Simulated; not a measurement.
Results of a calculation; reference values are marked as such.
H, configuration 2p1 (not the ground configuration).

Code: a radial shooting solver on a logarithmic mesh with Libxc functionals. Model: scalar-relativistic Kohn-Sham, revPBE, spin-polarised, spherical densities, point nucleus; open shells are filled with parallel spins first.

Energy parts (hartree):
total: -0.12985
kinetic: 0.12621
electron-nucleus: -0.25094
Hartree: 0.09216
exchange-correlation: -0.09727

Orbitals (lengths in bohr, moments of r in powers of bohr; <r^-3> diverges for s and p1/2; r(max) is where P^2 peaks; r(90%) holds 90 % of the orbital's charge):
| orbital | occ. | eigenvalue (hartree) | r(max) | <r^-3> | r(90%) | <1/r> |
|---|---|---|---|---|---|---|
| 2p up | 1 | -0.06485 | 4.032 | 0.03963 | 7.83 | 0.2509 |

The highest occupied level is 2p up at -1.765 eV. The density falls to 0.001 e/bohr^3 at r = 4.06 bohr. Summed over all electrons, <r^2> = 29.19 bohr^2, which gives a Langevin (diamagnetic) susceptibility term of -23.1 x 10^-6 cm^3/mol.

The calculation behind this needed 0.03 s of wall time on one thread (processor not recorded).
